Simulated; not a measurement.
Reactions of `[AlH2][NH][SiH2][GeH3]`.

Gas-phase electronic energies from the program, PBE0-D4/def2-TZVP geometries. CCSD(T)/CBS is the MP2 limit (def2-TZVPP, def2-QZVPP) plus CCSD(T) − MP2 in def2-TZVPP, frozen cores. This one scheme is used for every species. Functionals use def2-TZVPP. For Ge, Se outer-core shells are correlated without core-valence functions, which leaves a few kJ/mol of doubt a bond. Scalar relativity is left out up to krypton. Each species was taken in one conformer, which may not be the lowest.

```tsv
reaction	PBE0-D4 (kcal/mol)
`[AlH2][NH][SiH2][GeH3]` + `CSS` → `CS[S][GeH3]` + `[AlH2][NH][SiH3]`	-6.6
`[AlH2][NH][SiH2][GeH3]` + `C[SiH](N)Cl` → `C[SiH](Cl)[NH][AlH2]` + `N[SiH2][GeH3]`	1.0
`[AlH2][NH][SiH2][GeH3]` + `C=CN[SiH2]Cl` → `C=C[N]([GeH3])[SiH2]Cl` + `[AlH2][NH][SiH3]`	4.3
`[AlH2][NH][SiH2][GeH3]` + H–F → `F[SiH2][GeH3]` + `[NH2][AlH2]`	-15.7
`[AlH2][NH][SiH2][GeH3]` + NH₃ → `N[SiH2][GeH3]` + `[NH2][AlH2]`	2.6
`[AlH2][NH][SiH2][GeH3]` + trisilane → `[SiH3][SiH2][SiH2][SiH2][GeH3]` + `[NH2][AlH2]`	4.2
`[AlH2][NH][SiH2][GeH3]` + CH₃NH₂ → `C[NH][AlH2]` + `N[SiH2][GeH3]`	2.5
`[AlH2][NH][SiH2][GeH3]` + `N=C[SeH]` → `[AlH2]/[N]=C\[SeH]` + `N[SiH2][GeH3]`	1.7
`[AlH2][NH][SiH2][GeH3]` + `[CH3][AlH][SH]` → `[CH3][AlH][S][GeH3]` + `[AlH2][NH][SiH3]`	-7.0
`[AlH2][NH][SiH2][GeH3]` + `BOC(C)C` → `BO[SiH2][GeH3]` + `CC(C)[NH][AlH2]`	-4.9
```

Question: Give the CCSD(T)/CBS values in the same order. (Best estimate.)

Answer: the program gave: -8.0, 0.9, 0.4, -16.1, 3.0, 7.3, 2.9, 3.2, -8.3, -5.7 kcal/mol.

Largest T1 diagnostic: 0.013, for `[SiH3][SiH2][SiH2][SiH2][GeH3]`.

Wall-clock times of runs on species here (2 to 17 atoms): PBE0-D4/def2-TZVPP single point (24 runs), 0.15 to 9 s each on 2 to 4 threads, plus one NVIDIA H100 GPU for 2 of the runs; PBE0-D4/def2-TZVP vibrational analysis (20 runs), 1.2 s to 4.3 min each on 2 to 4 threads, plus one NVIDIA H100 GPU for one of the runs. They ran on various AMD EPYC, Arm Neoverse and Intel Xeon processors (where recorded). Some hosts and some GPUs were shared, and the program was a development build.
